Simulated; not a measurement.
H₄GeO₄, charge +2, singlet, geometry from GFN2-xTB of the parent state (a state made from the parent by changing its charge); B3LYP/STO-3G.

Here is a job for the program.
Input:
```yaml
crystal:
  periodic: [false, false, false]
  atoms:
    - {symbol: O, position_ang: [0.44519076, 1.38571413, -0.91927939]}
    - {symbol: Ge, position_ang: [0.00000000, 0.00000000, -0.00000000]}
    - {symbol: O, position_ang: [-1.13601460, 0.32509191, 1.25190220]}
    - {symbol: O, position_ang: [-0.73932779, -1.11515839, -1.08318477]}
    - {symbol: O, position_ang: [1.43015163, -0.59564765, 0.75056195]}
    - {symbol: H, position_ang: [-0.18487743, 1.66571503, -1.58029968]}
    - {symbol: H, position_ang: [-0.77892530, 0.72111562, 2.04435832]}
    - {symbol: H, position_ang: [-1.25572769, -1.80853506, -0.67711313]}
    - {symbol: H, position_ang: [2.21953042, -0.57829559, 0.21305449]}
basis:
  gaussian:
    orbitals: STO-3G
hamiltonian:
  xc: b3lyp
total_charge: 2
```

### Question
What does the program print? Leave out banner, timings and long lists.

### Answer

```
Functional definition: B3LYP
531 factors; integrals over basis functions are off by at most 4.5e-5 eV
mean field evaluation 1: about -63910.1877 eV, gradient 1.3e2 eV
mean field evaluation 2: about -63917.1090 eV, gradient 1.2e2 eV
mean field evaluation 4: about -63967.8128 eV, gradient 5.8e1 eV
mean field evaluation 8: about -63971.9493 eV, gradient 4.6e1 eV
mean field evaluation 16: about -63982.3694 eV, gradient 1.2e0 eV
mean field evaluation 32: about -63981.9728 eV, gradient 1.1e1 eV
mean field -63982.68219102 eV, -2351.3202015004 hartree, gradient 1.3e-5 eV, S^2 0.000000; 4 other end points of the search recorded, 0 dependent functions left out
reference -63982.68239319 eV, -2351.3202089301 hartree; 33, 33 occupied and 9, 9 virtual orbitals, 531 factors
Total energy: -63982.68239319 eV, -2351.3202089301 hartree
```
